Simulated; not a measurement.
Species: Ts I. Configuration: [Rn] 5f14 6d10 7s2 7p4 7d1 (a chosen configuration; the ground configuration is not known). Calculated with a radial shooting solver on a logarithmic mesh with Libxc functionals: Dirac Kohn-Sham, AM05, spin-unpolarised, spherical densities, point nucleus; open shells fill j = l - 1/2 first.

Radial electron density D(r) = 4 pi r^2 rho(r):

```
   r/bohr * D(r) (the largest magnitude, 244, reaches the edge; | marks zero)
 0.002538 |                                            *
 0.003609 |                                                 *
 0.005173 |                                                  *
 0.007356 |                                               *
  0.01046 |                                         *
  0.01499 |                                          *
  0.02132 |                                                 *
  0.03056 |                                                     *
  0.04345 |                                             *
  0.06178 |                                                *
  0.08855 |                                                      *
   0.1259 |                                        *
    0.179 |                                          *
   0.2566 |                                 *
   0.3649 |                  *
    0.523 |                 *
   0.7436 |         *
    1.057 |    *
    1.516 |  *
    2.155 |*
    3.089 *
    4.392 *
    6.245 *
    8.951 *
    12.73 *
     18.1 *
    25.94 *
```

D(r) has 5 maxima, at r = 0.00466, 0.0280, 0.0831, 0.195, 0.449 bohr, and minima at 0.0124, 0.0498, 0.143, 0.383 bohr, inside which lie 2.33, 10.42, 30.27, 63.88 electrons.

Time and hardware: the calculation behind this took 0.23 s of wall time on one thread (processor not recorded).
